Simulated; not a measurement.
Ac15+, configuration [Xe] 4f14 5d6.

Calculated with a radial shooting solver on a logarithmic mesh with Libxc functionals: Dirac Kohn-Sham, exchange-only PBE, spin-unpolarised, spherical densities, finite nucleus; open shells fill j = l - 1/2 first; Fermi nuclear charge, rms radius 5.6697 fm.

Energy parts (eV):
total: -699312.79
kinetic: 841656.70
electron-nucleus: -1771737.19
Hartree: 242621.94
exchange: -11854.24

Orbitals (lengths in bohr, moments of r in powers of bohr; <r^-3> diverges for s and p1/2):
\begin{tabular}{lrrrrrr}
orbital & occ. & eigenvalue (eV) & <1/r> & <r^-3> & <r^2> & <r^4> \\ \hline
1s1/2 & 2 & -107031.2 & 115.6 & - & 0.0002874 & 2.337e-07 \\
2s1/2 & 2 & -19960.43 & 29.03 & - & 0.004257 & 0.00003223 \\
2p1/2 & 2 & -19252.21 & 29.00 & - & 0.002950 & 0.00001858 \\
2p3/2 & 4 & -16002.21 & 21.93 & 31340 & 0.004119 & 0.00003333 \\
3s1/2 & 2 & -5175.980 & 10.60 & - & 0.02751 & 0.001149 \\
3p1/2 & 2 & -4850.965 & 10.52 & - & 0.02478 & 0.0009788 \\
3p3/2 & 4 & -4108.501 & 8.652 & 7665 & 0.03095 & 0.001500 \\
3d3/2 & 4 & -3581.914 & 8.555 & 1359 & 0.02332 & 0.0009581 \\
3d5/2 & 6 & -3428.625 & 8.166 & 1066 & 0.02498 & 0.001084 \\
4s1/2 & 2 & -1482.266 & 4.541 & - & 0.1285 & 0.02369 \\
4p1/2 & 2 & -1336.634 & 4.434 & - & 0.1286 & 0.02430 \\
4p3/2 & 4 & -1145.790 & 3.793 & 1989 & 0.1568 & 0.03592 \\
4d3/2 & 4 & -910.4116 & 3.611 & 328.5 & 0.1576 & 0.03841 \\
4d5/2 & 6 & -874.9147 & 3.475 & 251.0 & 0.1667 & 0.04286 \\
4f5/2 & 6 & -566.3390 & 3.199 & 60.60 & 0.1634 & 0.04797 \\
4f7/2 & 8 & -557.3309 & 3.148 & 56.97 & 0.1680 & 0.05057 \\
5s1/2 & 2 & -512.6238 & 2.031 & - & 0.5462 & 0.4135 \\
5p1/2 & 2 & -456.2245 & 1.931 & - & 0.5905 & 0.4894 \\
5p3/2 & 4 & -409.7959 & 1.710 & 489.4 & 0.7050 & 0.6937 \\
5d3/2 & 4 & -324.1301 & 1.530 & 70.84 & 0.8488 & 1.032 \\
5d5/2 & 2 & -316.5310 & 1.487 & 54.35 & 0.8887 & 1.128 \\
\end{tabular}

The highest occupied level is 5d5/2 at -316.53 eV. For comparison, the ionisation energy in NIST's Atomic Spectra Database is 330 eV (theoretical). In exact Kohn-Sham theory the highest level is minus the ionisation energy, but local and semilocal functionals leave it too shallow, through self-interaction and a potential that decays too fast; potentials with the right tail come closer. Summed over all electrons, <r^2> = 15.87 bohr^2, which gives a Langevin (diamagnetic) susceptibility term of -12.6 x 10^-6 cm^3/mol.

Beside tabulated values, note that spin-unpolarised runs miss the spin-polarisation part of the exchange energy of open shells.

Cost: the run behind this took 0.14 s of wall time on one thread (processor not recorded).
